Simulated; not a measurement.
Program: an electronic-structure code.

input.yaml

```yaml
crystal:
  periodic: [false, false, false]
  atoms:
    - { symbol: B, position_ang: [-0.064061, 0.021432, 0.082164] }
    - { symbol: "N", position_ang: [0.008585, 0.084892, 1.495273] }
    - { symbol: H, position_ang: [-0.827345, -0.13873, 1.991048] }
    - { symbol: H, position_ang: [0.907173, -0.222693, 1.970902] }
    - { symbol: Cl, position_ang: [1.529651, 0.11089, -0.842845] }
    - { symbol: Cl, position_ang: [-1.5203, -0.120219, -0.846434] }
basis:
  gaussian: { orbitals: def2-SVP }
hamiltonian:
  xc: pbe
md:
  timestep: 0.25
  n_steps: 25
  ensemble: nve
  temperature: 1000.0
  initial_velocities: maxwell_boltzmann
  seed: 970367
  dt: 0.5
```

Run as:

```bash
$ dft run input.yaml --threads 1 --pin off --max-ram 2048MiB --backend cpu --events-out ev --progress --plain --runs-dir out
```

Q: What happens when this is run?

A: The program refused the input.

```
Error: YAML parse error: error: line 21 column 3: unknown field `dt`, expected one of timestep, n_steps, ensemble, temperature, temperature_schedule, friction, pressure, stress_2d, fix_cell, beads, quantum_up_to, nose_hoover, initial_velocities, initial_site_velocities, seed, constraints, density_extrapolation, masses
  --> <input>:21:3
   |
19 |   initial_velocities: maxwell_boltzmann
20 |   seed: 970367
21 |   dt: 0.5
   |   ^ unknown field `dt`, expected one of timestep, n_steps, ensemble, temperature, temperature_schedule, friction, pressure, stress_2d, fix_cell, beads, quantum_up_to, nose_hoover, initial_velocities, initial_site_velocities, seed, constraints, density_extrapolation, masses
```

Cost: the PBE/def2-SVP dynamics run behind this (6 atoms in its input) lasted 0.03 s of wall time on one thread of Arm Neoverse V1. The host was shared, and the program was a development build.
